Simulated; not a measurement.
Md64+, 37 electrons, occupied as [Kr] 4d1. Calculated with a radial shooting solver on a logarithmic mesh with Libxc functionals: non-relativistic Kohn-Sham, TPSS, spin-polarised, spherical densities, point nucleus; open shells are filled with parallel spins first (spin-orbit coupling, left out, can overturn this in heavy ions); meta-GGA in the generalised Kohn-Sham scheme; relativity is left out, which matters for an element this heavy.

Radial electron density D(r) = 4 pi r^2 rho(r):

```
   r/bohr * D(r) (the largest magnitude, 185, reaches the edge; | marks zero)
0.0008982 | *
 0.001142 |  *
 0.001452 |   *
 0.001845 |      *
 0.002346 |         *
 0.002958 |            *
 0.003761 |                  *
 0.004781 |                       *
 0.006078 |                              *
 0.007665 |                                   *
 0.009744 |                                      *
  0.01239 |                                      *
  0.01575 |                                     *
  0.02002 |                                    *
  0.02525 |                                       *
  0.03209 |                                               *
   0.0408 |                                                      *
  0.05186 |                                                     *
  0.06541 |                                              *
  0.08315 |                                             *
   0.1057 |                                                  *
   0.1344 |                                             *
   0.1708 |                           *
   0.2154 |                *
   0.2739 |              *
   0.3482 |         *
   0.4426 |  *
   0.5582 *
   0.7096 *
    0.902 *
```

D(r) has 3 maxima, at r = 0.0113, 0.0446, 0.113 bohr, and minima at 0.0188, 0.0768 bohr, inside which lie 1.89, 11.33 electrons.

The run behind this took 0.14 s of wall time on one thread (processor not recorded).
